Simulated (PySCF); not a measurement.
Isomers of C8H15P.

All values: PBE0/pcSseg-1 (PySCF) at GFN2-xTB geometries, gas phase, one conformer each.

(1) Rank by HOMO energy, highest first.
A. `[CH2:1]=[P@@:2]1([CH2:3][CH2:4][CH3:5])[CH:6]=[C:7]1[CH2:8][CH3:9]` with C1–P2–C3–C4 -147°, P2–C3–C4–C5 66°, C6–C7–C8–C9 118°
B. `[CH:1]#[C:2][CH2:3][P:4]([CH2:5][CH3:6])[CH:7]([CH3:8])[CH3:9]` with C2–C3–P4–C5 -51°, C3–P4–C5–C6 -71°, C3–P4–C7–C8 65°
C. `CC=P1(C(C)(C)C)C=C1`
D. `[CH3:1][C:2]1=[C:3]([CH:4]([CH3:5])[CH3:6])[CH2:7][PH:8][CH2:9]1` with C2–C3–C4–C5 105°, C2–C3–C7–P8 -18°, C3–C7–P8–C9 23°, C7–P8–C9–C2 -23°, C1–C2–C9–P8 -164°
E. `[CH3:1][CH2:2][P:3]([CH3:4])[C:5]1=[CH:6][CH2:7][CH2:8][CH2:9]1` with C1–C2–P3–C4 48°, C2–P3–C5–C6 124°, C5–C6–C7–C8 -14°, C6–C7–C8–C9 20°, C7–C8–C9–C5 -20°, P3–C5–C9–C8 -162°

(2) Rank by HOMO–LUMO gap, lowest first.
A. `[CH2:1]=[P@@:2]1([CH2:3][CH2:4][CH3:5])[CH:6]=[C:7]1[CH2:8][CH3:9]` with C1–P2–C3–C4 -147°, P2–C3–C4–C5 66°, C6–C7–C8–C9 118°
B. `[CH3:1][C:2]1=[C:3]([CH:4]([CH3:5])[CH3:6])[CH2:7][PH:8][CH2:9]1` with C2–C3–C4–C5 105°, C2–C3–C7–P8 -18°, C3–C7–P8–C9 23°, C7–P8–C9–C2 -23°, C1–C2–C9–P8 -164°
C. `CC=P1(C(C)(C)C)C=C1`
D. `[CH3:1][C:2]1=[C:3]([CH:4]([CH3:5])[CH3:6])[PH:7][CH2:8][CH2:9]1` with C2–C3–C4–C5 110°, C2–C3–P7–C8 -14°, C3–P7–C8–C9 25°, P7–C8–C9–C2 -29°, C1–C2–C9–C8 -160°
E. `[CH3:1][CH2:2][P:3]([CH3:4])[C:5]1=[CH:6][CH2:7][CH2:8][CH2:9]1` with C1–C2–P3–C4 48°, C2–P3–C5–C6 124°, C5–C6–C7–C8 -14°, C6–C7–C8–C9 20°, C7–C8–C9–C5 -20°, P3–C5–C9–C8 -162°
F. `[CH:1]#[C:2][CH2:3][P:4]([CH2:5][CH3:6])[CH:7]([CH3:8])[CH3:9]` with C2–C3–P4–C5 -51°, C3–P4–C5–C6 -71°, C3–P4–C7–C8 65°

(3) Rank by LUMO energy, lowest first.
A. `[CH3:1][CH:2]([CH3:3])[PH:4][C:5]1=[CH:6][CH2:7][CH2:8][CH2:9]1` with C1–C2–P4–C5 162°, C2–P4–C5–C6 101°, C5–C6–C7–C8 11°, C6–C7–C8–C9 -18°, C7–C8–C9–C5 19°, P4–C5–C9–C8 169°
B. `[CH:1]#[C:2][CH2:3][P:4]([CH2:5][CH3:6])[CH:7]([CH3:8])[CH3:9]` with C2–C3–P4–C5 -51°, C3–P4–C5–C6 -71°, C3–P4–C7–C8 65°
C. `[CH3:1][C:2]1=[C:3]([CH:4]([CH3:5])[CH3:6])[PH:7][CH2:8][CH2:9]1` with C2–C3–C4–C5 110°, C2–C3–P7–C8 -14°, C3–P7–C8–C9 25°, P7–C8–C9–C2 -29°, C1–C2–C9–C8 -160°
D. `[CH2:1]=[CH:2]/[CH:3]=[P:4]/[CH2:5][C:6]([CH3:7])([CH3:8])[CH3:9]` with C1–C2–C3–P4 180°, C3–P4–C5–C6 180°
E. `[CH2:1]=[P@@:2]1([CH2:3][CH2:4][CH3:5])[CH:6]=[C:7]1[CH2:8][CH3:9]` with C1–P2–C3–C4 -147°, P2–C3–C4–C5 66°, C6–C7–C8–C9 118°
F. `[CH3:1][C:2]1=[C:3]([CH:4]([CH3:5])[CH3:6])[CH2:7][PH:8][CH2:9]1` with C2–C3–C4–C5 105°, C2–C3–C7–P8 -18°, C3–C7–P8–C9 23°, C7–P8–C9–C2 -23°, C1–C2–C9–P8 -164°

Answers

(1) C (-4.97 eV), A (-5.17 eV), E (-6.09 eV), D (-6.46 eV), B (-6.65 eV).

(2) C (4.49 eV), A (4.94 eV), E (6.41 eV), D (6.67 eV), B (7.01 eV), F (7.39 eV).

(3) D (-1.91 eV), E (-0.23 eV), A (0.09 eV), C (0.31 eV), F (0.55 eV), B (0.74 eV).

All values together:

| SMILES | μ (D) | HOMO (eV) | LUMO (eV) | lowest IAO charge (e) | highest IAO charge (e) | lowest Hirshfeld charge (e) | highest Hirshfeld charge (e) |
| --- | --- | --- | --- | --- | --- | --- | --- |
| CC(C)PC1=CCCC1 | 1.52 | -6.49 | 0.09 | -0.418 (C) | +0.327 (P) | -0.126 (C) | +0.106 (P) |
| CCP(C)C1=CCCC1 | 1.32 | -6.09 | 0.32 | -0.611 (C) | +0.505 (P) | -0.167 (C) | +0.143 (P) |
| C=CC1CCP(C)CC1 | 1.13 | -6.52 | 0.46 | -0.609 (C) | +0.478 (P) | -0.168 (C) | +0.142 (P) |
| CC1=C(C(C)C)CPC1 | 1.70 | -6.46 | 0.55 | -0.442 (C) | +0.330 (P) | -0.119 (C) | +0.096 (P) |
| C=CP1[C@H](C)CC[C@@H]1C | 1.36 | -6.59 | -0.08 | -0.414 (C) | +0.439 (P) | -0.126 (C) | +0.152 (P) |
| C=C/C=P/CC(C)(C)C | 1.20 | -6.39 | -1.91 | -0.430 (C) | +0.330 (P) | -0.123 (C) | +0.120 (P) |
| CC(C)(C)C1=CPCC1 | 2.01 | -6.51 | 0.10 | -0.428 (C) | +0.335 (P) | -0.119 (C) | +0.091 (P) |
| C#CCP(CC)C(C)C | 0.82 | -6.65 | 0.74 | -0.455 (C) | +0.469 (P) | -0.123 (C) | +0.162 (P) |
| CCP1C(C)=C1C(C)C | 1.94 | -6.07 | 0.38 | -0.443 (C) | +0.361 (P) | -0.129 (C) | +0.076 (P) |
| CC1=C(C(C)C)PCC1 | 1.72 | -6.36 | 0.31 | -0.426 (C) | +0.311 (P) | -0.123 (C) | +0.108 (P) |
| C=[P@@]1(CCC)C=C1CC | 3.35 | -5.17 | -0.23 | -0.881 (C) | +1.112 (P) | -0.311 (C) | +0.315 (P) |
| CC=P1(C(C)(C)C)C=C1 | 2.13 | -4.97 | -0.48 | -0.672 (C) | +1.063 (P) | -0.212 (C) | +0.312 (P) |

Conformers: `[CH3:1][CH:2]([CH3:3])[PH:4][C:5]1=[CH:6][CH2:7][CH2:8][CH2:9]1` with C1–C2–P4–C5 162°, C2–P4–C5–C6 101°, C5–C6–C7–C8 11°, C6–C7–C8–C9 -18°, C7–C8–C9–C5 19°, P4–C5–C9–C8 169°; `[CH3:1][CH2:2][P:3]([CH3:4])[C:5]1=[CH:6][CH2:7][CH2:8][CH2:9]1` with C1–C2–P3–C4 48°, C2–P3–C5–C6 124°, C5–C6–C7–C8 -14°, C6–C7–C8–C9 20°, C7–C8–C9–C5 -20°, P3–C5–C9–C8 -162°; `[CH2:1]=[CH:2][CH:3]1[CH2:4][CH2:5][P:6]([CH3:7])[CH2:8][CH2:9]1` with C1–C2–C3–C4 119°, C2–C3–C4–C5 -177°, C3–C4–C5–P6 -66°, C4–C5–P6–C7 160°, C5–P6–C8–C9 -60°; `[CH3:1][C:2]1=[C:3]([CH:4]([CH3:5])[CH3:6])[CH2:7][PH:8][CH2:9]1` with C2–C3–C4–C5 105°, C2–C3–C7–P8 -18°, C3–C7–P8–C9 23°, C7–P8–C9–C2 -23°, C1–C2–C9–P8 -164°; `[CH2:1]=[CH:2][P:3]1[C@H:4]([CH3:5])[CH2:6][CH2:7][C@@H:8]1[CH3:9]` with C1–C2–P3–C4 114°, C2–P3–C4–C5 -127°, P3–C4–C6–C7 -35°, C4–C6–C7–C8 48°, C6–C7–C8–C9 82°; `[CH2:1]=[CH:2]/[CH:3]=[P:4]/[CH2:5][C:6]([CH3:7])([CH3:8])[CH3:9]` with C1–C2–C3–P4 180°, C3–P4–C5–C6 180°; `[CH3:1][C:2]([CH3:3])([CH3:4])[C:5]1=[CH:6][PH:7][CH2:8][CH2:9]1` with C5–C6–P7–C8 -13°, C6–P7–C8–C9 23°, P7–C8–C9–C5 -28°, C2–C5–C9–C8 -161°; `[CH:1]#[C:2][CH2:3][P:4]([CH2:5][CH3:6])[CH:7]([CH3:8])[CH3:9]` with C2–C3–P4–C5 -51°, C3–P4–C5–C6 -71°, C3–P4–C7–C8 65°; `[CH3:1][CH2:2][P:3]1[C:4]([CH3:5])=[C:6]1[CH:7]([CH3:8])[CH3:9]` with C1–C2–P3–C4 133°, C4–C6–C7–C8 3°; `[CH3:1][C:2]1=[C:3]([CH:4]([CH3:5])[CH3:6])[PH:7][CH2:8][CH2:9]1` with C2–C3–C4–C5 110°, C2–C3–P7–C8 -14°, C3–P7–C8–C9 25°, P7–C8–C9–C2 -29°, C1–C2–C9–C8 -160°; `[CH2:1]=[P@@:2]1([CH2:3][CH2:4][CH3:5])[CH:6]=[C:7]1[CH2:8][CH3:9]` with C1–P2–C3–C4 -147°, P2–C3–C4–C5 66°, C6–C7–C8–C9 118°.

Run times: 12 timed runs behind this (PBE0/pcSseg-1 NMR shielding; inputs of 24 atoms) took 26 s to 3.4 min of wall time each (median 81 s), on one thread of various AMD EPYC, Arm Neoverse and Intel Xeon processors (where recorded). Some hosts were shared, so the times are rough.
